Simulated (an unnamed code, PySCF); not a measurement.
C₄H₁₁NOSi (SMILES C=C[SiH](O)N(C)C), singlet, at a GFN2-xTB geometry, with bond 16-7 at 1.4 times its length. Base run: CASSCF(4,6)/STO-3G run with PySCF.

Input for PySCF:
```python
from pyscf import gto, scf, mcscf
import numpy

mol = gto.M(
    atom='''
Si   -0.023886   -0.151338    0.732052
O    -0.400939    1.260678    1.450144
C     1.813275   -0.346277    0.362023
C     2.705903    0.627434    0.432884
N    -0.852164   -0.233102   -0.780754
C    -2.253516    0.106577   -0.849586
C    -0.467571   -1.147720   -1.827082
H    -0.450647   -1.077734    1.784659
H    -0.217662    2.085666    1.008162
H     2.169113   -1.338591    0.114633
H     3.758122    0.473671    0.242751
H     2.423605    1.635395    0.692793
H    -2.890960   -0.780981   -0.756954
H    -2.500968    0.792862   -0.044841
H    -2.473912    0.585628   -1.808348
H     1.031100   -1.395701   -1.766335
H    -0.988241   -2.109869   -1.741213
H    -0.712847   -0.716273   -2.801992
''',
    basis='sto-3g',
    charge=0,
    spin=0,
    verbose=3,
)

mf = scf.RHF(mol)
mf.kernel()
mc = mcscf.CASSCF(mf, 6, 4)
mc.fix_spin_(ss=0.0)
mc.kernel()
occ = numpy.linalg.eigvalsh(mc.fcisolver.make_rdm1(mc.ci, mc.ncas, mc.nelecas))[::-1]
ss = mc.fcisolver.spin_square(mc.ci, mc.ncas, mc.nelecas)[0]
print('natural occupations', occ.round(4), ' <S^2>', round(ss, 4))
```

Programs used: unnamed code, PySCF; a row that names a program was run with it.

The base run was repeated with changes; each row names its change, and settings that it needs were set with it.

```
change                                                ΔE vs base (kcal/mol)            natural occupations  <S^2> of the state        outcome
----------------------------------------------------  ---------------------  -----------------------------  ------------------  -------------
base                                                                  0.000  1.99 1.88 0.11 0.01 0.00 0.00                0.00      converged
conv_tol = 1e-5                                                       0.127  1.99 1.88 0.12 0.01 0.00 0.00                0.00      converged
solver = newton                                                       0.000  1.99 1.88 0.11 0.01 0.00 0.00                0.00      converged
code = unnamed; correction = SC-NEVPT2, all electrons                    ___                              -                   -      converged
active space = 10 electrons, 8 orbitals                                   -                              -                   -  not converged
active space = 4 electrons, 3 orbitals                                  ___                            ___                0.00      converged
active space = 2 electrons, 2 orbitals                                27.28                      1.99 0.01                0.00      converged
active space = 6 electrons, 5 orbitals                               -17.49       2.00 1.92 1.88 0.12 0.08                0.00      converged
code = unnamed                                                        -17.67                              -                   -      converged
start = MP2 natural orbitals                                         -17.68  1.92 1.88 0.11 0.08 0.00 0.00                0.00      converged
active space = 8 electrons, 7 orbitals                                  ___                            ___                0.00      converged
```

**Question.** Some entries are withheld; supply them.

**Answer.** 
- code = unnamed; correction = SC-NEVPT2, all electrons, ΔE vs base (kcal/mol): -202.6
- active space = 4 electrons, 3 orbitals, ΔE vs base (kcal/mol): 7.48
- active space = 4 electrons, 3 orbitals, natural occupations: 2.00 1.88 0.12
- active space = 8 electrons, 7 orbitals, ΔE vs base (kcal/mol): -28.39
- active space = 8 electrons, 7 orbitals, natural occupations: 2.00 1.98 1.92 1.88 0.12 0.08 0.02

Active orbitals are taken around the Fermi level unless the row says otherwise; CASSCF can end in different local minima, and two programs can end on different orbitals. State-averaged rows give the lowest state.
